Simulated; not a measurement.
Reaction (cleavage of the B–Si bond): `B[Si]1(O)CN1` + `N=CO` → `BN=CO` + `O[SiH]1CN1`

Program: an electronic-structure code. Geometries: PBE0-D4/def2-TZVP. ΔE: electronic, gas phase. CCSD(T)/CBS adds triple-zeta CCSD(T) − MP2 to the extrapolated MP2 energy (def2 sets, frozen cores). This one scheme is used for every species. DFT in def2-TZVPP. B3LYP here is the variant with VWN-RPA as its local correlation; programs differ in this. HSE06 is defined as in plane-wave codes. Each species was taken in one conformer, which may not be the lowest.

| level | ΔE (kcal/mol) | difference from CCSD(T)/CBS |
| --- | --- | --- |
| LDA (SPW92) | -36.3 | -5.0 |
| PBE-D4 | -32.1 | -0.8 |
| revPBE-D4 | -31.0 | 0.3 |
| BLYP-D4 | -33.4 | -2.1 |
| B97M-V | -31.8 | -0.5 |
| PBE0-D4 | -32.0 | -0.7 |
| r2SCANh-D4 | -33.0 | -1.7 |
| r2SCAN0-D4 | -33.0 | -1.7 |
| HSE06-D4 | -32.1 | -0.8 |
| BHLYP-D4 | -33.2 | -1.9 |
| CAM-B3LYP-D4 | -34.5 | -3.2 |
| ωB97X-V | -31.5 | -0.2 |
| B2PLYP | -33.7 | -2.4 |
| PBE-QIDH | -32.3 | -1.0 |
| PBE | -32.5 | -1.2 |
| revPBE | -31.4 | -0.1 |
| BLYP | -34.2 | -2.9 |
| r2SCAN | -33.1 | -1.8 |
| PBE0 | -32.4 | -1.1 |
| B3LYP | -34.3 | -3.0 |
| r2SCANh | -33.2 | -1.9 |
| r2SCAN0 | -33.1 | -1.8 |
| HSE06 | -32.5 | -1.2 |
| BHLYP | -33.8 | -2.5 |
| CAM-B3LYP | -34.9 | -3.6 |
| LC-ωPBE | -32.5 | -1.2 |
| RPA@PBE/def2-TZVPP | -29.8 | 1.5 |
| HF/def2-SVP | -33.8 | -2.5 |
| MP2/def2-SVP | -37.0 | -5.7 |
| CCSD/def2-SVP | -34.9 | -3.6 |
| CCSD(T)/def2-SVP | -35.3 | -4.0 |
| HF/def2-TZVPP | -31.3 | 0.0 |
| MP2/def2-TZVPP | -33.1 | -1.8 |
| SCS-MP2/def2-TZVPP | -32.5 | -1.2 |
| CCSD/def2-TZVPP | -31.0 | 0.3 |
| CCSD(T)/def2-TZVPP | -31.2 | 0.1 |
| MP2/def2-QZVPP | -33.3 | -2.0 |
| SCS-MP2/def2-QZVPP | -32.6 | -1.3 |
| MP2/CBS(def2) | -33.3 | -2.0 |
| CCSD/CBS(def2) | -31.1 | 0.2 |
| CCSD(T)/CBS | -31.3 | 0 |

Largest T1 diagnostic among the species: 0.015.

Leaving LDA and LC-ωPBE aside and taking each functional with its dispersion term where it has one, the values spread over 3.5 kcal/mol, from CAM-B3LYP-D4 to revPBE-D4. LDA lies −3.8 kcal/mol from PBE without D4. At CCSD(T), def2-SVP lies −4.0 kcal/mol from the extrapolated value and def2-TZVPP +0.1 kcal/mol.

CCSD(T)/CBS has its own doubt, a few kJ/mol and more with outer-core shells, so smaller differences from it don't rank the levels.

Wall-clock times of runs on species here (6 to 11 atoms): revPBE-D4/def2-TZVPP single point (4 runs), 0.75 to 2.5 s each on 2 to 4 threads; PBE0-D4/def2-TZVPP single point (4 runs), 0.85 to 3.5 s each on 2 to 4 threads; CAM-B3LYP-D4/def2-TZVPP single point (4 runs), 1 to 3.9 s each on 2 to 4 threads; r2SCANh-D4/def2-TZVPP single point (4 runs), 1.6 to 6.5 s each on 2 to 4 threads; PBE0-D4/def2-TZVP relaxation (4 runs), 8 to 46 s each on 2 to 4 threads; CCSD(T)/def2-QZVPP single point, 9.2 min on 2 threads. They ran on Arm Neoverse N1 or Arm Neoverse V2. The hosts were shared, and the program was a development build.
